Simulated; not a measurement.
Ideal-gas functions of `FBC1(F)C=N1` at 400 K and 1 bar, from a frequency run at PBE0-D4/def2-TZVP.

Molar mass 88.85 g/mol, point group C1 (symmetry number 1), electronic degeneracy 1, moments of inertia 66.603, 182.048, 224.112 u Å². Harmonic wavenumbers (cm⁻¹, unscaled): 101, 191, 304, 389, 468, 512, 770, 804, 836, 909, 1032, 1100, 1200, 1272, 1414, 1778, 2641, 3240.

Use S(trans) = R[1.5 ln M + 2.5 ln T − 1.1517]; rotational temperatures θ = 24.2544 K / I; S(rot) = R[ln(√π/σ · √(T³/θAθBθC)) + 1.5]; for each mode x = 1.438777 ν̃/T, S = R[x/(eˣ − 1) − ln(1 − e⁻ˣ)] and H = RT x/(eˣ − 1); 1 cm⁻¹ = 0.0119627 kJ/mol; R = 8.31446 J/(mol·K).

Problem. By hand: the entropy, in J/(mol·K).

Solution. Translation 170.9. Rotation: θ = 0.3642, 0.1332, 0.1082 K, giving 113.8. Vibration, mode by mode: 16.78, 11.60, 7.97, 6.17, 4.90, 4.32, 2.08, 1.89, 1.72, 1.40, 0.98, 0.80, 0.60, 0.48, 0.31, 0.10, 0.01, 0.00, in all 62.1. Electronic 0.0. Sum 346.8 J/(mol·K).

Problem. By hand: H − E and G − E in kJ/mol, counted from the electronic energy.

Solution. Zero-point energy ½ × 18961 × 0.0119627 = 113.4; thermal vibration 14.1; translation, rotation and pV give 4 RT = 13.3. H − E = 140.8 kJ/mol, and G − E = 140.8 − 400 × 346.8/1000 = 2.1 kJ/mol.

Vibration gives 18 % of the entropy, 16.8 J/(mol·K) of it from the mode under 150 cm⁻¹: soft modes count most, and the harmonic formula is weakest for them. The sum counts one conformer and one mirror image; others add a mixing term.

Wall times of runs on this molecule (8 atoms): PBE0-D4/def2-TZVP relaxation, 36 s; PBE0-D4/def2-TZVP vibrational analysis, 1.9 min. They ran on 2 threads of Intel Xeon 6975P-C. The hosts were shared, and the program was a development build.
